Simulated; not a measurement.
Reaction (redistribution): `CCO[SiH2]P` + `[NH2][Al]1[BH][CH2]1` → `[PH2][Al]1[BH][CH2]1` + `CCO[SiH2]N`

Program: an electronic-structure code. Geometries: PBE0-D4/def2-TZVP. ΔE: electronic, gas phase. CCSD(T)/CBS is the MP2 limit (def2-TZVPP, def2-QZVPP) plus CCSD(T) − MP2 in def2-TZVPP, frozen cores. Functionals use def2-TZVPP. B3LYP here is the variant with VWN-RPA as its local correlation; programs differ in this. Each species was taken in one conformer, which may not be the lowest. Close contacts that the SMILES don't draw, and that count in the energies: H···Al 1.98 Å in `[PH2][Al]1[BH][CH2]1`.

Is it downhill or uphill in electronic energy at CCSD(T)/CBS, and by how much? (Best estimate.)

Computed: Downhill: ΔE = -4.6 kcal/mol.

What do these levels give: r2SCAN-D4, B3LYP-D4, B2PLYP, r2SCAN, HF/def2-TZVPP, CCSD/def2-TZVPP? (An estimate is asked.)

The program gave: r2SCAN-D4 -4.6, B3LYP-D4 -4.1, B2PLYP -4.4, r2SCAN -4.7, HF/def2-TZVPP -3.8, CCSD/def2-TZVPP -4.2 kcal/mol.

Largest T1 diagnostic among the species: 0.015.

In def2-TZVPP, CCSD(T) changes the Hartree–Fock value by −0.8 kcal/mol (the triples alone add −0.4 kcal/mol) and MP2 changes it by −1.2 kcal/mol.

Wall-clock times of runs on species here (9 to 14 atoms): PBE0-D4/def2-TZVPP single point (4 runs), 2.6 to 4.5 s each; CCSD(T)/def2-TZVPP single point (4 runs), 46 s to 6.5 min each. They ran on 2 to 4 threads of various Arm Neoverse and Intel Xeon processors. The hosts were shared with other jobs. The program was a development build.
